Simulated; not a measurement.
All-electron atom: the roentgenium ion Rg1.5+ in [Rn] 5f14 7s(up 0.5, down 0.5) 6d(up 4.5, down 4) (fractional occupations, a model configuration). All-electron calculation, scalar-relativistic Kohn-Sham, BLYP, spin-polarised, spherical densities, point nucleus. Program: a radial shooting solver on a logarithmic mesh with Libxc functionals.

X-ray form factor f0, the Fourier transform of the density (f0(0) = 109.5):

| sin(theta)/lambda (1/angstrom) | f0 (electrons) |
|---|---|
| 0.05 | 108.326 |
| 0.1 | 105.096 |
| 0.15 | 100.502 |
| 0.2 | 95.292 |
| 0.25 | 90.010 |
| 0.3 | 84.957 |
| 0.4 | 75.917 |
| 0.5 | 68.283 |
| 0.6 | 61.825 |
| 0.8 | 51.620 |
| 1 | 44.107 |
| 1.25 | 37.309 |
| 1.5 | 32.256 |
| 2 | 24.469 |

Run time: the calculation behind this needed 0.35 s of wall time on one thread (processor not recorded).
